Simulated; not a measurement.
`[CH3][AlH][NH]C[SiH3]` + `CBN` → `CB[NH][AlH][CH3]` + `NC[SiH3]`  (ligand exchange at the Al–N bond)

Gas-phase electronic energies from the program, PBE0-D4/def2-TZVP geometries. CCSD(T)/CBS adds triple-zeta CCSD(T) − MP2 to the extrapolated MP2 energy (def2 sets, frozen cores). Functionals use def2-TZVPP. One conformer a species, not always the lowest.

`[CH3][AlH][NH]C[SiH3]`:

```xyz
15

C    -2.786   -1.310    0.309
Al   -0.837   -1.301    0.327
N     0.031    0.238    0.504
C     1.468    0.467    0.495
Si    1.982    1.514   -0.988
H    -3.212   -0.311    0.433
H    -3.185   -1.943    1.108
H    -3.168   -1.718   -0.632
H     0.080   -2.590    0.190
H    -0.485    1.102    0.582
H     1.819    0.931    1.427
H     1.986   -0.497    0.432
H     1.196    2.780   -0.982
H     3.433    1.858   -0.960
H     1.680    0.781   -2.247
```

`CBN`:

Cartesian coordinates in Å:
```
C 0.634 -0.653 -0.745
B -0.078 0.576 -0.080
N -0.817 0.454 1.092
H 1.711 -0.470 -0.829
H 0.279 -0.790 -1.772
H 0.494 -1.598 -0.211
H -0.005 1.672 -0.567
H -1.280 1.229 1.534
H -0.938 -0.420 1.578
```

`CB[NH][AlH][CH3]`:

Z-matrix (Å, degrees):
```
C
B 1 1.569
H 1 1.096 2 109.7
H 1 1.092 2 115.5 3 122.5
H 1 1.096 2 109.7 3 -115.0
N 2 1.413 1 123.7 3 -122.5
H 2 1.207 1 118.6 3 57.5
Al 6 1.805 2 131.4 1 -0.0
H 6 1.012 2 113.3 1 -180.0
C 8 1.948 6 118.0 2 -179.8
H 8 1.582 6 119.5 2 0.1
H 10 1.095 8 110.8 6 120.5
H 10 1.095 8 110.8 6 -121.9
H 10 1.093 8 113.4 6 -0.6
```

`NC[SiH3]`:

```xyz
10

N    -0.716    1.320   -0.192
C     0.098    0.210   -0.673
Si    0.535   -0.939    0.754
H    -1.595    0.988    0.182
H    -0.935    1.966   -0.939
H     1.041    0.607   -1.064
H    -0.351   -0.377   -1.490
H    -0.716   -1.383    1.432
H     1.394   -0.249    1.750
H     1.246   -2.142    0.241
```

```
             level  ΔE (kcal/mol)
            B97M-V            4.8
RPA@PBE/def2-TZVPP            4.2
```

What does CCSD(T)/CBS give? (Estimate.)

The program gave: +4.3 kcal/mol. The listed levels differ from it by 0.5, -0.1 kcal/mol.

Largest T1 diagnostic among the species: 0.012.

In def2-TZVPP, CCSD(T) changes the Hartree–Fock value by +1.5 kcal/mol (the triples alone add +0.3 kcal/mol) and MP2 changes it by +1.6 kcal/mol. At CCSD(T), def2-SVP lies +1.6 kcal/mol from the extrapolated value and def2-TZVPP +0.1 kcal/mol.

CCSD(T)/CBS has its own doubt, a few kJ/mol and more with outer-core shells, so smaller differences from it don't rank the levels.

Wall-clock times of runs on species here (9 to 15 atoms): CCSD(T)/def2-SVP single point (4 runs), 1.4 to 3 s each; PBE0-D4/def2-TZVPP single point (4 runs), 1.8 to 2.9 s each; B97M-V/def2-TZVPP single point (4 runs), 4.8 to 7.5 s each; PBE0-D4/def2-TZVP relaxation (4 runs), 11 to 34 s each; PBE0-D4/def2-TZVP vibrational analysis (4 runs), 65 s to 2.4 min each; CCSD(T)/def2-TZVPP single point (4 runs), 25 s to 3.4 min each. They ran on 2 to 4 threads of Arm Neoverse V2 or Intel Xeon 6975P-C (where recorded). Some hosts were shared, so the times are rough. The program was a development build.
